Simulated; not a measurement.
Consider the formal exchange of groups at the Si–N bond: `OC(F)=C=N[SiH3]` + `C/C=N/C` → `C/N=C(\C)[SiH3]` + `N=C=C(O)F`.

Isolated molecules relaxed with PBE0-D4/def2-TZVP; ΔE leaves out vibrations. CCSD(T)/CBS adds triple-zeta CCSD(T) − MP2 to the extrapolated MP2 energy (def2 sets, frozen cores). Double bonds are as drawn, so ΔE can hold a change between cis and trans. DFT in def2-TZVPP. B3LYP here is the variant with VWN-RPA as its local correlation; programs differ in this. One conformer a species, not always the lowest.

| level | ΔE (kcal/mol) | difference from CCSD(T)/CBS |
| --- | --- | --- |
| PBE-D4 | 16.2 | -1.5 |
| r2SCAN-D4 | 17.9 | 0.2 |
| PBE0-D4 | 17.4 | -0.3 |
| B3LYP-D4 | 18.6 | 0.9 |
| ωB97X-V | 17.9 | 0.2 |
| ωB97M-V | 17.7 | 0.0 |
| B2PLYP | 19.9 | 2.2 |
| PBE | 17.2 | -0.5 |
| r2SCAN | 18.1 | 0.4 |
| PBE0 | 18.2 | 0.5 |
| B3LYP | 20.2 | 2.5 |
| HF/def2-TZVPP | 23.6 | 5.9 |
| MP2/def2-TZVPP | 19.2 | 1.5 |
| SCS-MP2/def2-TZVPP | 19.7 | 2.0 |
| CCSD/def2-TZVPP | 18.6 | 0.9 |
| CCSD(T)/def2-TZVPP | 17.8 | 0.1 |
| HF/def2-QZVPP | 23.9 | 6.2 |
| MP2/def2-QZVPP | 19.2 | 1.5 |
| SCS-MP2/def2-QZVPP | 19.7 | 2.0 |
| HF/CBS(def2) | 23.9 | 6.2 |
| MP2/CBS(def2) | 19.1 | 1.4 |
| CCSD/CBS(def2) | 18.5 | 0.8 |
| CCSD(T)/CBS | 17.7 | 0 |

Largest T1 diagnostic among the species: 0.014.

In def2-TZVPP, CCSD(T) changes the Hartree–Fock value by −5.9 kcal/mol (the triples alone add −0.8 kcal/mol) and MP2 changes it by −4.4 kcal/mol. From PBE to PBE0 (25 % exact exchange), in def2-TZVPP and without D4, ΔE moves by +1.0 kcal/mol. The D4 term adds −1.6 kcal/mol with B3LYP and −0.8 kcal/mol with PBE0; it sums over pairs of atoms, weighted by their polarisabilities, and B3LYP, whose exchange is more repulsive, gets the larger term.

CCSD(T)/CBS has its own doubt, a few kJ/mol and more with outer-core shells, so smaller differences from it don't rank the levels.

Wall-clock times of runs on species here (7 to 14 atoms): PBE-D4/def2-TZVPP single point (4 runs), 2 to 3.3 s each; B3LYP-D4/def2-TZVPP single point (4 runs), 3 to 6 s each; wB97X-V/def2-TZVPP single point (4 runs), 6.5 to 9.5 s each; wB97M-V/def2-TZVPP single point (4 runs), 9.5 to 14 s each; PBE0-D4/def2-TZVP relaxation (4 runs), 25 to 54 s each; CCSD(T)/def2-TZVPP single point (4 runs), 75 s to 4.8 min each. They ran on 2 to 4 threads of Arm Neoverse V1 or Arm Neoverse V2. The hosts were shared, and the program was a development build.
